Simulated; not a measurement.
Two structures of CH7ClOSi, singlet, reached by relaxing down either side of one saddle point (PBE0-D4/def2-TZVP). Energies are electronic, without zero-point energy. Basis: def2-TZVPP and def2-QZVPP; cores frozen in the correlated methods. Extrapolation: Hartree–Fock as exp(−7.88 √X), correlation as X^−2.97. First:

Si1  (-0.320, -0.167, -0.969)
C2  (0.100, -1.389, 0.363)
H3  (-1.485, 0.686, -0.638)
H4  (0.835, 0.656, -1.399)
Cl5  (-0.888, -1.234, -2.659)
H6  (1.119, 2.299, 0.863)
O7  (0.420, 1.740, 1.213)
H8  (0.400, -0.859, 1.268)
H9  (0.918, -2.037, 0.039)
H10  (-0.764, -2.018, 0.585)
H11  (-0.334, 2.322, 1.334)
(Å)

Second:

```
11
angstrom
Si -0.5730 1.1302 -1.2959
C 0.2784 -1.5366 1.4117
H -1.6315 0.3584 -0.6214
H -1.1106 2.1205 -2.2571
Cl 0.5799 -0.1602 -2.4055
H 0.4815 -0.4717 1.5226
O 0.3008 1.8422 -0.1136
H 0.8460 -2.0966 2.1547
H 0.5713 -1.8589 0.4126
H -0.7862 -1.7216 1.5554
H 1.0433 2.3944 -0.3635
```

Q: Which bonds change from the first to the second?

A: CH₅ClSi ([CH3][SiH2][Cl]) + H₂O → SiH₃ClO ([OH][SiH2][Cl]) + CH₄; bonds formed: Si1–O7, C2–H6; bonds broken: Si1–C2, H6–O7.

Q: Give the saddle point's structure and its height above each. (Judge from chemistry; the value comes from the calculation.)

A: By the calculation: 48.64 kcal/mol above the first and 70.18 kcal/mol above the second (CCSD(T) at an estimated basis limit (MP2 extrapolated from triple and quadruple zeta, plus CCSD(T) − MP2 in triple zeta)).
```xyz
11
angstrom
Si -0.4491 0.4300 -0.7496
C 0.3237 -1.0047 0.6575
H -1.8879 0.6869 -0.5763
H 0.4394 1.1772 -1.6689
Cl -0.6754 -1.2230 -2.1052
H 0.3296 0.2798 0.8493
O -0.0013 1.5405 0.6712
H 0.6934 -0.9517 1.6950
H 1.0935 -1.4786 0.0547
H -0.5798 -1.6110 0.6878
H 0.7138 2.1550 0.4846
```

T1 diagnostic: at most 0.011.

Labels in which every atom is bracketed show which atoms are joined, not bond orders.

For scale, one of the runs: CCSD(T)/def2-TZVPP, 244 basis functions, launched by `dft run in.yaml --threads 4 --pin off --events-out ev --progress --plain --max-ram 9574MiB`. The run took 2.1 min on 4 CPU threads of an Intel Xeon (shared host), with 4.7 GiB of host memory at its peak.
